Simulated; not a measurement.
Species: Ra2+. Configuration: [Rn] (the NIST ground configuration).

Calculated with a radial shooting solver on a logarithmic mesh with Libxc functionals: scalar-relativistic Kohn-Sham, LDA (Slater exchange, Perdew-Wang correlation), spin-polarised, spherical densities, finite nucleus; Fermi nuclear charge, rms radius 5.7211 fm.

Energy parts (eV):
part                       energy
total                  -678913.92
kinetic                 783791.64
electron-nucleus      -1705914.18
Hartree                 254723.38
exchange-correlation    -11514.76

Orbitals (lengths in bohr, moments of r in powers of bohr):
| orbital | occ. | eigenvalue (eV) | <r> |
|---|---|---|---|
| 1s | 2 | -104054.2 | 0.01457 |
| 2s | 2 | -19136.93 | 0.06124 |
| 2p | 6 | -16142.69 | 0.05641 |
| 3s | 2 | -4756.372 | 0.1580 |
| 3p | 6 | -3914.785 | 0.1612 |
| 3d | 10 | -3130.596 | 0.1463 |
| 4s | 2 | -1175.437 | 0.3442 |
| 4p | 6 | -899.8562 | 0.3690 |
| 4d | 10 | -604.6755 | 0.3844 |
| 4f | 14 | -285.4015 | 0.3877 |
| 5s | 2 | -254.8025 | 0.7313 |
| 5p | 6 | -172.1535 | 0.8253 |
| 5d | 10 | -81.7730 | 0.9958 |
| 5f | 0 | -8.4445 | 2.274 |
| 6s | 2 | -47.5134 | 1.666 |
| 6p | 6 | -28.8695 | 2.059 |
| 6d | 0 | -11.8028 | 3.145 |
| 7s | 0 | -12.6531 | 3.868 |
| 7p | 0 | -8.5205 | 4.900 |

The highest occupied level is 6p at -28.870 eV. The electron density at the nucleus is 4.827e+06 e/bohr^3 (large components only).

The run behind this needed 9.9 s (wall time) on one thread (processor not recorded).
